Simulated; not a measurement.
All-electron atom: the cobalt ion Co23+ in [He] 2p2 (not the ground configuration). Method: non-relativistic Kohn-Sham, PBE, spin-unpolarised, spherical densities, point nucleus; computed with a radial shooting solver on a logarithmic mesh with Libxc functionals.

Normalised radial functions P(r) = r R(r), r in bohr:

```
   r/bohr * 1s, o 2p, + 3p (the largest magnitude, 3.77, reaches the edge; | marks zero, & curves that meet)
 0.002562                             &    *
 0.003179                             &     *
 0.003946                             &      *
 0.004897                             &       *
 0.006078                             &         *
 0.007543                             &           *
 0.009362                             &             *
  0.01162                             +o               *
  0.01442                             +o                 *
   0.0179                             |&                    *
  0.02221                             |+o                     *
  0.02757                             |+ o                      *
  0.03421                             | + o                      *
  0.04246                             |  + o                     *
   0.0527                             |   +  o                 *
  0.06541                             |    +   o            *
  0.08118                             |     +    o      *
   0.1007                             |      +     o*
    0.125                             |      + *     o
   0.1552                             |    *+         o
   0.1926                             | * +          o
    0.239                             +*           o
   0.2967                         +   *         o
   0.3682                    +        *     o
    0.457                  +          *  o
   0.5672                  +          *o
   0.7039                     +       &
   0.8736                         +   &
    1.084                           + &
    1.346                             &
     1.67                             &
```

1s: eigenvalue -8973.4 eV, 0 radial nodes, <r> = 0.0566 bohr, 90 % of the charge inside 0.101 bohr. 2p: eigenvalue -1974.1 eV, 0 radial nodes, <r> = 0.201 bohr, 90 % of the charge inside 0.323 bohr. 3p (empty): eigenvalue -849.36 eV, 1 radial node at r = 0.243 bohr, <r> = 0.514 bohr, 90 % of the charge inside 0.757 bohr.

The calculation behind this took 0.02 s on one thread (processor not recorded).
